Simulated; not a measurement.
Am XVII, 79 electrons, occupied as [Xe] 4f14 5d10 6s1.

Method: Dirac Kohn-Sham, BLYP, spin-unpolarised, spherical densities, finite nucleus; Fermi nuclear charge, rms radius 5.9048 fm; computed with a radial shooting solver on a logarithmic mesh with Libxc functionals.

Energy parts (eV):
total: -827932.61
kinetic: 1031028.15
electron-nucleus: -2128391.61
Hartree: 282985.23
exchange-correlation: -13554.37

Orbitals (lengths in bohr, moments of r in powers of bohr; <r^-3> diverges for s and p1/2):
orbital  occ.  eigenvalue (eV)  <r^-3>
1s1/2       2        -125390.8       -
2s1/2       2        -23953.89       -
2p1/2       2        -23164.23       -
2p3/2       4        -18669.09   39740
3s1/2       2        -6334.453       -
3p1/2       2        -5967.975       -
3p3/2       4        -4923.333   10000
3d3/2       4        -4338.180    1785
3d5/2       6        -4130.075    1347
4s1/2       2        -1863.773       -
4p1/2       2        -1695.671       -
4p3/2       4        -1418.050    2695
4d3/2       4        -1149.393   455.2
4d5/2       6        -1098.773   334.1
4f5/2       6        -745.5541   84.45
4f7/2       8        -731.9328   78.72
5s1/2       2        -641.6817       -
5p1/2       2        -573.6002       -
5p3/2       4        -502.0340   700.5
5d3/2       4        -399.3908   104.9
5d5/2       6        -387.8515   76.88
6s1/2       1        -299.1357       -
6p1/2       0        -272.4768       -
6p3/2       0        -250.2177   224.1
7s1/2       0        -177.8412       -

The highest occupied level is 6s1/2 at -299.14 eV. Summed over all electrons, <r^2> = 16.86 bohr^2, which gives a Langevin (diamagnetic) susceptibility term of -13.4 x 10^-6 cm^3/mol.

The run behind this took 0.18 s (wall time) on one thread (processor not recorded).
